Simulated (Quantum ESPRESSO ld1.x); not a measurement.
Results of a calculation; reference values are marked as such.
Task: The mean radii <r> (bohr) of the occupied orbitals of an atom or ion are listed with their occupations. Level of theory: Dirac Kohn-Sham, BLYP, spin-unpolarised, spherical densities, point nucleus (ld1.x of Quantum ESPRESSO 7.5).

orbital  occ.      <r>
1s1/2       2  0.01553
2s1/2       2  0.06411
2p1/2       2  0.05247
2p3/2       4  0.06139
3s1/2       2   0.1579
3p1/2       2   0.1478
3p3/2       4   0.1615

Name the element and its charge. Open shells, if any, are shared by 2j + 1.

Result: Z = 84, polonium, charge +66: Po66+ in [Ar]. The 1s radius gives Z: for a bare nucleus <r> = (2 gamma + 1)/(2Z) with gamma = sqrt(1 - (Z/c)^2), 0.01536 bohr for Z = 84, and screening makes it slightly larger (0.01553 here). The occupations add up to 18, and the charge is Z minus that.

Timing: the calculation behind this needed 1 s of wall time on one thread (processor not recorded).
